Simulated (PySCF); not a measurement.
How methods differ on the excitation energy of Ra

Ra [Rn] 7s2 (1S) → Ra [Rn] 6d2 (3F), as a difference of total energies. All numbers are calculated (PySCF 2.14, the spin-free X2C one-electron Hamiltonian (Gaussian nucleus), in aug-cc-pwCVTZ-X2C (12s11p9d5f, 125 functions)). The calculations carry no spin-orbit coupling.

```
method  excitation energy (cm⁻¹)
   UHF                     26911
  TPSS                     24178
 B3LYP                     27670
```
